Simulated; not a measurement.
C₂H₉B₇ (relaxed from a model of closo-1,7-C2B7, whose bonding it doesn't keep). Total charge 0; singlet. Geometry r2SCAN-D4/def2-SVP, basis def2-TZVP.

```xyz
18

B     0.544   -0.826   -1.057
B     0.627    0.790    1.054
B    -0.731    1.428    0.251
B     0.513   -1.175    0.699
B    -0.892   -1.333   -0.248
B    -1.029    0.232   -0.950
B     0.655    1.076   -0.713
C     1.485   -0.097    0.057
C    -1.088   -0.067    0.721
H     1.035   -1.393   -1.991
H     1.045    1.227    2.087
H     2.570   -0.167    0.095
H    -1.352    2.418    0.498
H     0.858   -1.989    1.505
H    -1.627   -2.270   -0.349
H    -1.937    0.422   -1.707
H     1.226    1.875   -1.399
H    -1.903   -0.151    1.446
```

```csv
run,HOMO (eV),LUMO (eV)
A,-8.78,-0.82
B,-6.69,-2.53
C,-7.03,-2.56
D,-7.51,-2.26
E,-7.90,-1.88
F,-6.87,-2.75
```

HSE06 is defined as in plane-wave codes, on full-range PBE exchange. Another isomer (singlet) lies 0.73 eV lower at PBE0-D4/def2-TZVP; other spin states weren't run for this one.

Q: The runs used BHLYP, BLYP, HSE06, PBE, PBE0, r2SCAN. Estimate which is which.

A: A BHLYP (50 % exact exchange); B BLYP (0 % exact exchange); C r2SCAN (0 % exact exchange); D HSE06 (range-separated); E PBE0 (25 % exact exchange); F PBE (0 % exact exchange). Exact exchange lowers occupied and raises empty levels; among semilocal functionals meta-GGAs tend to open the gap a little, and such runs are hard to tell apart. The gap grows from 4.12 eV (PBE) to 7.96 eV (BHLYP).

Time and hardware: 6 timed runs behind this (inputs of 18 atoms) took 7.5 to 13 s of wall time each (median 11 s), on 4 threads of Intel Xeon Platinum 8375C. Among them: PBE0-D4/def2-TZVP single point, 11 s; r2SCAN-D4/def2-TZVP single point, 13 s. Launch command: `dft run in.yaml --threads 4 --pin off --events-out ev --progress --plain --max-ram 4787MiB`. This isn't a like-for-like benchmark. The hosts were shared with other jobs. The program was a development build.
